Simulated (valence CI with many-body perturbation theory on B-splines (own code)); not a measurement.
# Run record, Rn⁴⁵⁺

Computed by configuration interaction combined with many-body perturbation theory (CI+MBPT): five valence electrons over a frozen Dirac-Fock core [Kr], a basis of 7 s, 7 p, 8 d, 6 f, 4 g, 1 h functions for each j, with the one-electron correlation potential Σ1 (screened to all orders), the two-electron term Σ2, the three-electron term Σ3, Breit, model QED; selected single and double excitations, second order for the rest (own B-spline code, finite nucleus).

Command, and the settings that its task file holds:

```sh
python run_cv.py task.json out
```

```
atom Rn  Z=86  mass_number=222  rms_radius_fm=5.6915
core [Kr]
valence 4d5
avg = 1
basis = M
breit = 1
cap = 40000
capref = 1200
cscale = 1
de = 0.0
dress = 0
eps = 2e-08
h = 0.27
hh = 1
l2 = 3
lcore = 6
maxit = 60
n2 = 5
natural = 1
nlev = 45
nno = [4, 4, 5, 4, 3, 1]
nroot = 26
nsp = [3, 3, 3, 2, 1, 0]
pt2 = 1
qed = 1
rpa = 1
s1 = 1
s2 = 1
s3 = 1
screen = 1
tol = 2e-05
```

Question: Roughly how long does this run take on one core of Arm Neoverse V1, and how much memory?

Answer: 4.1 min on 1 thread of Arm Neoverse V1 (shared host), peak memory 1.4 GiB.

Log. The first blocks belong to the next ion, which gives the ionisation energy. Fields: 2J, parity (1 odd), roots, reference size, generating configurations, candidates as configurations/state functions, variational space P, stored matrix elements, Davidson steps; e2 is the range of second-order energies in hartree. The first line gives the box (bohr), its intervals, the orbitals and the steps of their self-consistent field. Window is the range of levels sought, series limit the energy at which the first omitted orbital would enter, core excitation an estimate of the first excitation out of the core, left out the lowest levels not solved, and shifts from estimates the range by which levels moved from their first estimate, all in cm⁻¹.

```
rmax 3.2 intervals 57 orbitals 59 references ['4d5', '4d4 4f', '4d3 4f2', '4d4 5s', '4d4 5p'] scf 4 t 1.5
2J=0 par=0 roots 2 ref 26 generators 6 cand 7162/17694 P 1360/2570 nnz 1.2e+06 it 5
2J=0 par=0 roots 2 ref 26 generators 9 cand 7354/18293 P 1979/4011 nnz 2.5e+06 it 4
   second order: generators 11 cand 8992/23029 e2 -0.00003 -0.00001
reference levels 1532, estimated 37, window 1321410 1/cm; series limit 11990572, core excitation 1651763
2J=5 par=0 roots 10 ref 183 generators 15 cand 12991/429588 P 568/7956 nnz 1.3e+07 it 6
2J=5 par=0 roots 10 ref 183 generators 16 cand 12622/424313 P 1955/27083 nnz 1.3e+08 it 10
   second order: generators 19 cand 15107/547456 e2 -0.00087 -0.00050
2J=7 par=0 roots 7 ref 192 generators 9 cand 12979/478220 P 454/7991 nnz 1.5e+07 it 5
2J=7 par=0 roots 7 ref 192 generators 12 cand 12682/472914 P 1481/24798 nnz 1.2e+08 it 6
   second order: generators 14 cand 15527/626737 e2 -0.00107 -0.00076
2J=3 par=0 roots 7 ref 141 generators 10 cand 12941/324939 P 642/7992 nnz 1.4e+07 it 5
2J=3 par=0 roots 7 ref 141 generators 11 cand 12518/319581 P 2159/25820 nnz 1.2e+08 it 7
   second order: generators 17 cand 15616/419207 e2 -0.00045 -0.00030
2J=11 par=0 roots 3 ref 150 generators 8 cand 12645/423778 P 599/7977 nnz 1.5e+07 it 4
2J=11 par=0 roots 3 ref 150 generators 11 cand 12260/418445 P 1937/25004 nnz 1.2e+08 it 6
   second order: generators 12 cand 10922/401418 e2 -0.00037 -0.00034
2J=9 par=0 roots 5 ref 181 generators 9 cand 12869/472707 P 495/7990 nnz 1.5e+07 it 5
2J=9 par=0 roots 5 ref 181 generators 12 cand 12543/467363 P 1572/24823 nnz 1.3e+08 it 8
   second order: generators 15 cand 16852/671757 e2 -0.00098 -0.00057
2J=1 par=0 roots 4 ref 77 generators 9 cand 12676/174249 P 1154/7995 nnz 1.3e+07 it 5
2J=1 par=0 roots 4 ref 77 generators 12 cand 11867/168829 P 2945/21639 nnz 6.3e+07 it 5
   second order: generators 13 cand 11648/181030 e2 -0.00014 -0.00008
2J=13 par=0 roots 1 ref 112 generators 2 cand 7167/242208 P 686/7990 nnz 1.8e+07 it 4
2J=13 par=0 roots 1 ref 112 generators 5 cand 10771/335112 P 1665/20242 nnz 8.7e+07 it 5
   second order: generators 7 cand 12886/402621 e2 -0.00014 -0.00014
left out: unestimated 1978932, estimated none, shifts from estimates -676 to 108
operators 3.3
```

The Davidson iterations converged.

The last digits are not significant, and no measured levels were compared; by estimate large intervals hold to a few tenths of a per cent, small ones and those within an open d or f shell to about a per cent. The list stops below the first excitations out of the core. Only levels of the ground parity were solved; by the run's estimate the other parity begins above the list, which can be wrong where configurations are misplaced.

| Property | Result |
| --- | --- |
| Valence energy | -464.8465 hartree |
| Ionisation energy | 2358.8 eV (NIST: 2357 ± 4 eV (theoretical)) |
| Reference configurations for the orbitals | 4d5, 4d4 4f, 4d3 4f2, 4d4 5s, 4d4 5p |
| Radial orbitals | 59 |
| Box radius | 3.246 bohr |
| Largest variational space | 27083 |
| Lowest levels | (4d3/2^4 4d5/2) J=5/2 0.000, (4d3/2^3 4d5/2^2) J=5/2 [a] 33.587, (4d3/2^3 4d5/2^2) J=7/2 [a] 39.186, (4d3/2^3 4d5/2^2) J=3/2 [a] 39.945, (4d3/2^3 4d5/2^2) J=11/2 40.377, (4d3/2^3 4d5/2^2) J=9/2 42.606, (4d3/2^3 4d5/2^2) J=5/2 [b] 44.272, (4d3/2^3 4d5/2^2) J=1/2 45.989, (4d3/2^3 4d5/2^2) J=7/2 [b] 46.274, (4d3/2^3 4d5/2^2) J=3/2 [b] 54.572, (4d3/2^2 4d5/2^3) J=5/2 [a] 72.239, (4d3/2^2 4d5/2^3) J=7/2 [a] 76.512, (4d3/2^2 4d5/2^3) J=11/2 77.244, (4d3/2^2 4d5/2^3) J=9/2 [a] 77.945 eV |

Levels are named by their leading jj configuration (3d3/2^4 stands for four electrons in 3d with j = 3/2), which in mixed levels can hold well under half, so a name can repeat and another be missing. Letters in brackets count levels of one name in rising energy.
